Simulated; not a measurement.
Series TiX4: PBE-D4/def2-SVP single points on relaxed structures, gas phase. Binding counts from free atoms in the multiplicity of their measured ground term, without zero-point energy. Names give formal oxidation states. The structures are stationary points that may keep the symmetry of their start.

Question: Estimate the order by LUMO (eV), lowest first.
A. TiCl4 (singlet)
B. Ti(OH)4 (TiO4H4) (singlet)
C. TiF4 (singlet)
D. TiBr4 (singlet)
E. Ti(NCO)4 (TiC4N4O4) (singlet)
F. Ti(NMe2)4 (C8H24N4Ti) (singlet)
G. TiH4 (singlet)

Answer: A (-4.51), D (-4.38), G (-4.29), E (-4.18), C (-3.84), B (-1.80), F (-1.32).

In full:

```csv
species,atoms,state,geometry,HOMO (eV),LUMO (eV),gap (eV),binding per atom (eV),point group (within 0.1 Å)
TiBr4,5,singlet,PBE0-D4/def2-SVP,-7.41,-4.38,3.03,3.50,Td
TiH4,5,singlet,B3LYP-D4/def2-TZVP,-7.46,-4.29,3.17,2.22,Td
TiCl4,5,singlet,PBE-D4/def2-SVP,-8.08,-4.51,3.57,3.96,Td
TiF4,5,singlet,PBE-D4/def2-SVP,-10.03,-3.84,6.19,5.40,Td
Ti(OH)4 (TiO4H4),9,singlet,PBE-D4/def2-SVP,-6.83,-1.80,5.03,4.49,–
Ti(NCO)4 (TiC4N4O4),13,singlet,PBE-D4/def2-SVP,-7.48,-4.18,3.30,6.32,–
Ti(NMe2)4 (C8H24N4Ti),37,singlet,r2SCAN-D4/def2-SVP,-4.42,-1.32,3.09,4.14,–
```

The gap (eV) runs from 3.03 (TiBr4) to 6.19 (TiF4).

Cost: 21 of the runs behind this (inputs of 5 to 37 atoms) took 0.3 to 43 s of wall time each (median 3.6 s), on 2 to 4 threads of various AMD EPYC, Arm Neoverse and Intel Xeon processors, plus one NVIDIA H100 GPU for 5 of the runs. The hosts and some GPUs were shared, so the times are rough. The program was a development build.
